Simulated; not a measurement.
Species: In14+. Configuration: [Ar] 3d9 4s2 4p6 (not the ground configuration). Calculated with a radial shooting solver on a logarithmic mesh with Libxc functionals: Dirac Kohn-Sham, PBE, spin-unpolarised, spherical densities, point nucleus; open shells are shared between the two j in proportion to 2j + 1.

X-ray form factor f0, the Fourier transform of the density (f0(0) = 35):

| sin(theta)/lambda (1/angstrom) | f0 (electrons) |
|---|---|
| 0.05 | 34.854 |
| 0.1 | 34.425 |
| 0.15 | 33.734 |
| 0.2 | 32.813 |
| 0.25 | 31.707 |
| 0.3 | 30.463 |
| 0.4 | 27.754 |
| 0.5 | 25.033 |
| 0.6 | 22.537 |
| 0.8 | 18.544 |
| 1 | 15.638 |
| 1.25 | 12.764 |
| 1.5 | 10.363 |
| 2 | 7.116 |

The run behind this took 0.11 s of wall time on one thread (processor not recorded).
